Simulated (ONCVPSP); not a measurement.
## Pseudopotential generation for fermium (Fm): ONCV, PBEsol, scalar-relativistic.

```json
{"Element": "fermium", "Generator": "ONCVPSP 4.0.1", "Type": "optimised norm-conserving Vanderbilt (ONCV)", "Functional": "PBEsol", "Relativity": "scalar-relativistic", "Frozen core": "[Xe] 4f14", "Valence charge": "32", "Reference configuration": "5d10 5f12 6s2 6p6 7s1.75 7p0.25", "Partial waves": "6s+7s: rc 2.10 bohr, ncon 3, nbas 6, qcut 4.7 1/bohr, 3 projectors, debl 0.9 Ha; 6p+7p: rc 2.45 bohr, ncon 5, nbas 9, qcut 6.6 1/bohr, 2 projectors; 5d: rc 0.90 bohr, ncon 4, nbas 8, qcut 9.3 1/bohr, 2 projectors, debl 1.9 Ha; 5f: rc 0.95 bohr, ncon 4, nbas 9, qcut 12.5 1/bohr, 1 projector", "Local potential": "polynomial inside 0.65 bohr (lpopt 5, dvloc0 3 Ha)", "Core correction": "Teter function, fcfact 4.75, rcfact 1.7"}
```

In the d channel the program set the typed energies aside and used -5.033, 0.250 Ha.

Calculated quality:

```
Cutoffs needed             : 127 Ha and 355 Ha (the cutoffs (Ha) at which the residual kinetic energy of the hardest occupied pseudo-wave falls to 1 and 0.1 mHa per electron)
Ghost test                 : ghosts flagged at negative energy: s at -817.4 eV, p at -646.3 eV; GHOST(+) flagged for s at 73.6 eV; a true bound ghost makes a file unfit for plane-wave use
Configuration tests        : 2 of 4 tests not solved or not reliable
rms error of d²Exc/dni dnj : 3.32 mHa without and 1.67 mHa with the model core
```

Generation and tests took about 6.9 s on one core of a shared server CPU.
